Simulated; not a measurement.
Born–Oppenheimer molecular dynamics of CH2F2Mg (6 atoms, charge 0, multiplicity 1). It starts from a relaxed structure.

Method: RKS PBE0/def2-SVP.

```yaml
ensemble: NVE (velocity Verlet)
time_step: 0.5 fs
steps_asked: 100
starting_velocities_drawn_for: 1000 K
seed: 471807
```

Frames 1 fs apart, positions in Å, forces in eV/Å.

Velocities at 20.0 fs (Å/ps):

```
F 1.77 0.26 0.45
C -4.15 4.66 -3.20
Mg -0.68 -3.79 3.60
F 0.87 -0.30 -2.83
H 9.40 16.34 0.14
H 6.68 20.24 -3.99
```

```xyz
6
Properties=species:S:1:pos:R:3:forces:R:3 time_fs=20.0 energy_less_start_eV=0.401 T=234
F -1.349 0.887 0.064 -1.09 -0.29 -0.16
C 0.035 0.689 0.082 -1.80 -1.29 -1.22
Mg 0.217 -1.288 -0.112 -0.02 -0.29 0.21
F 0.272 -2.961 -0.480 0.05 -1.19 -0.23
H 0.376 1.111 -0.823 1.03 1.14 -1.36
H 0.330 1.214 0.898 1.82 1.92 2.76
6
Properties=species:S:1:pos:R:3:forces:R:3 time_fs=21.0 energy_less_start_eV=0.267 T=487
F -1.347 0.887 0.065 -1.18 -0.23 -0.18
C 0.031 0.694 0.078 -0.96 -0.42 -0.59
Mg 0.216 -1.292 -0.109 -0.01 -0.12 0.23
F 0.273 -2.962 -0.483 0.06 -1.23 -0.24
H 0.390 1.133 -0.829 0.74 0.84 -0.91
H 0.345 1.243 0.907 1.35 1.16 1.68
6
Properties=species:S:1:pos:R:3:forces:R:3 time_fs=22.0 energy_less_start_eV=0.154 T=701
F -1.347 0.887 0.065 -1.19 -0.14 -0.18
C 0.025 0.697 0.074 0.24 0.94 0.18
Mg 0.216 -1.296 -0.105 0.01 0.03 0.23
F 0.274 -2.963 -0.486 0.06 -1.26 -0.24
H 0.411 1.162 -0.843 0.29 0.37 -0.12
H 0.373 1.282 0.931 0.60 0.05 0.13
6
Properties=species:S:1:pos:R:3:forces:R:3 time_fs=23.0 energy_less_start_eV=0.169 T=675
F -1.346 0.887 0.065 -1.15 -0.03 -0.18
C 0.020 0.702 0.070 1.32 2.05 0.61
Mg 0.215 -1.300 -0.101 0.03 0.18 0.23
F 0.275 -2.965 -0.489 0.06 -1.26 -0.24
H 0.435 1.195 -0.859 -0.18 -0.10 0.60
H 0.406 1.323 0.956 -0.07 -0.83 -1.03
6
Properties=species:S:1:pos:R:3:forces:R:3 time_fs=24.0 energy_less_start_eV=0.254 T=514
F -1.347 0.887 0.065 -1.09 0.07 -0.16
C 0.015 0.708 0.067 2.11 2.66 0.73
Mg 0.214 -1.303 -0.097 0.04 0.31 0.23
F 0.276 -2.967 -0.493 0.06 -1.24 -0.23
H 0.457 1.227 -0.869 -0.56 -0.46 1.06
H 0.439 1.355 0.972 -0.56 -1.34 -1.63
6
Properties=species:S:1:pos:R:3:forces:R:3 time_fs=25.0 energy_less_start_eV=0.311 T=405
F -1.347 0.887 0.065 -1.02 0.16 -0.13
C 0.013 0.717 0.064 2.58 2.80 0.71
Mg 0.214 -1.307 -0.093 0.05 0.44 0.21
F 0.277 -2.970 -0.496 0.05 -1.20 -0.22
H 0.474 1.255 -0.869 -0.79 -0.67 1.22
H 0.467 1.375 0.973 -0.87 -1.53 -1.79
6
Properties=species:S:1:pos:R:3:forces:R:3 time_fs=26.0 energy_less_start_eV=0.289 T=448
F -1.349 0.888 0.065 -0.93 0.24 -0.10
C 0.012 0.727 0.061 2.74 2.56 0.63
Mg 0.213 -1.310 -0.089 0.04 0.56 0.19
F 0.278 -2.974 -0.499 0.05 -1.15 -0.20
H 0.483 1.276 -0.857 -0.89 -0.72 1.08
H 0.487 1.381 0.957 -1.01 -1.49 -1.60
6
Properties=species:S:1:pos:R:3:forces:R:3 time_fs=27.0 energy_less_start_eV=0.200 T=618
F -1.351 0.888 0.065 -0.83 0.29 -0.06
C 0.014 0.740 0.059 2.53 1.91 0.47
Mg 0.212 -1.314 -0.085 0.04 0.67 0.17
F 0.279 -2.978 -0.503 0.04 -1.07 -0.18
H 0.484 1.291 -0.836 -0.82 -0.61 0.65
H 0.497 1.372 0.925 -0.96 -1.18 -1.04
6
Properties=species:S:1:pos:R:3:forces:R:3 time_fs=28.0 energy_less_start_eV=0.119 T=772
F -1.353 0.888 0.065 -0.70 0.33 -0.01
C 0.017 0.754 0.058 1.85 0.78 0.14
Mg 0.212 -1.317 -0.081 0.03 0.75 0.13
F 0.280 -2.983 -0.507 0.04 -0.97 -0.16
H 0.478 1.300 -0.808 -0.58 -0.32 -0.07
H 0.498 1.352 0.884 -0.64 -0.56 -0.03
6
Properties=species:S:1:pos:R:3:forces:R:3 time_fs=29.0 energy_less_start_eV=0.138 T=734
F -1.355 0.889 0.065 -0.52 0.34 0.05
C 0.022 0.769 0.057 0.69 -0.77 -0.45
Mg 0.211 -1.319 -0.076 0.02 0.81 0.08
F 0.281 -2.989 -0.510 0.03 -0.86 -0.12
H 0.466 1.306 -0.781 -0.21 0.12 -0.99
H 0.493 1.327 0.843 -0.01 0.37 1.43
6
Properties=species:S:1:pos:R:3:forces:R:3 time_fs=30.0 energy_less_start_eV=0.251 T=521
F -1.358 0.889 0.065 -0.30 0.34 0.11
C 0.028 0.783 0.055 -0.57 -2.29 -1.12
Mg 0.211 -1.322 -0.072 0.01 0.83 0.02
F 0.282 -2.994 -0.514 0.02 -0.73 -0.09
H 0.451 1.312 -0.764 0.15 0.56 -1.79
H 0.488 1.306 0.816 0.70 1.28 2.86
6
Properties=species:S:1:pos:R:3:forces:R:3 time_fs=31.0 energy_less_start_eV=0.291 T=446
F -1.361 0.890 0.065 -0.09 0.32 0.16
C 0.033 0.795 0.052 -1.16 -2.87 -1.31
Mg 0.210 -1.324 -0.068 0.01 0.80 -0.04
F 0.283 -3.001 -0.518 0.01 -0.58 -0.04
H 0.438 1.325 -0.763 0.32 0.76 -2.05
H 0.490 1.296 0.815 0.91 1.56 3.27
```

Of the whole run (50 fs, mean temperature of the second half 497 K): The conserved energy stayed within 0.81 meV per atom of its start (net change 0.098 meV per atom), so the integration is sound. A run of 0.05 ps of so small a system gives no equilibrium averages.

Time of the run: 3.9 min on 1 thread of Arm Neoverse N1, on a shared host, peak memory 0.24 GiB.
